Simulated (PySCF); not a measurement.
fac-Mo(ttcn)(CO)3, C9H12MoO3S3 (singlet state).
Cartesian coordinates in Å at the PBE0-D3(BJ)/def2-SVP level; atoms count from 1:
```
atom  x, y, z in Å
Mo1   -0.999   -1.007   -0.992
S2    -0.874    1.485   -0.870
C3     0.848    1.816   -1.392
C4     1.900    0.931   -0.758
S5     1.490   -0.864   -0.858
C6     1.822   -1.374    0.867
C7     0.926   -0.748    1.915
S8    -0.867   -0.862    1.497
C9    -1.392    0.860    1.817
C10   -0.766    1.908    0.922
H11    0.809    1.666   -2.481
H12    1.077    2.878   -1.208
H13    2.053    1.191    0.300
H14    2.863    1.078   -1.269
H15    1.688   -2.466    0.833
H16    2.880   -1.176    1.098
H17    1.176    0.311    2.072
H18    1.071   -1.262    2.878
H19   -2.483    0.817    1.673
H20   -1.206    1.098    2.877
H21    0.293    2.065    1.175
H22   -1.280    2.871    1.064
C23   -1.035   -1.016   -2.954
O24   -1.053   -1.021   -4.111
C25   -2.960   -1.046   -0.994
O26   -4.118   -1.062   -0.994
C27   -0.998   -2.969   -1.020
O28   -0.996   -4.126   -1.032
```

The closed-shell ground state was solved at several levels (PySCF, density fitting, gas phase). Atoms past krypton carry effective core potentials; spin–orbit coupling is left out.

```
                          level  basis functions  HOMO (eV)  LUMO (eV)  gap (eV)  dipole (D)
 KT2/pcSseg-1 (def2-TZVP on Mo)              376      -4.59      -1.43      3.16       11.63
PBE0/pcSseg-1 (def2-TZVP on Mo)              376      -5.33      -0.46      4.87       12.30
```

Task: Estimate the row for CAM-B3LYP/def2-SVPD, a basis of 460 functions; the other rows only guide the guess.

Result: HOMO -6.34 eV, LUMO 0.09 eV, gap 6.43 eV, dipole 12.61 D.

Task: Over all these levels, which gives the widest orbital gap and which the narrowest?

Result: CAM-B3LYP/def2-SVPD (range-separated hybrid) has the widest, 6.43 eV, and KT2/pcSseg-1 (def2-TZVP on Mo) (GGA) the narrowest, 3.16 eV. Functional and basis both differ between the two, so the spread mixes both effects.

Task: How far do the dipole and the HOMO energy spread over the levels?

Result: The dipole runs from 11.63 to 12.61 D (mean 12.18 D) and the HOMO from -6.34 to -4.59 eV.

Wall time of the runs with 28 atoms in the input: KT2/pcSseg-1 Mo:def2-TZVP NMR shielding, 85 s; PBE0/pcSseg-1 Mo:def2-TZVP NMR shielding, 92 s; TDDFT CAM-B3LYP/def2-SVPD, 3.4 min. They ran on 2 threads of AMD EPYC 9R45. The times give a sense of scale, and aren't a controlled comparison. The hosts were shared with other jobs.
